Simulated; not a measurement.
Spin states of [Ru(O)4]+, started from a rough parent molecule geometry. Each multiplicity (2, 4) was relaxed separately from this start (or a copy with other small noise):

```xyz
5

Ru    -0.0091     0.0100    -0.0032
O      1.1333     0.6194    -0.9281
O      0.6929    -0.8222     1.1757
O     -0.9394    -0.9808    -0.8655
O     -0.8777     1.1736     0.6211
```

Charge 1. Energies are electronic, without zero-point terms. Only these multiplicities were tried. The multiplicity alone is fixed; the spatial state is the one that the search reached.

### Question
What spin state does PBE0/def2-TZVP with def2 ECPs (unrestricted) prefer here?

### Answer
Doublet < quartet. The doublet lies lowest; the quartet follows 28.6 kcal/mol above it.

```
state    ΔE (kcal/mol)  <S²>  point group                                                           bonding  Hessian
-------  -------------  ----  -----------  ----------------------------------------------------------------  -------
doublet            0.0  1.01          C2v                                           same bonds, tetrahedral  minimum
quartet           28.6  4.05           Cs  same bonds, four-coordinate with largest angles of 121° and 121°  minimum
```

- doublet: distances Ru1–O2 1.636 Å, Ru1–O3 1.732 Å, Ru1–O4 1.732 Å, Ru1–O5 1.636 Å; angles at Ru1 99, 111, 111, 111, 111, 112°.
- quartet: distances Ru1–O2 1.635 Å, Ru1–O3 1.779 Å, Ru1–O4 1.770 Å, Ru1–O5 1.769 Å; angles at Ru1 90, 90, 108, 115, 121, 121°.

Spin–orbit coupling is left out, which matters for heavy atoms.
doublet: <S²> is 1.01 against 0.75 for a pure state.
quartet: <S²> is 4.05 against 3.75 for a pure state.
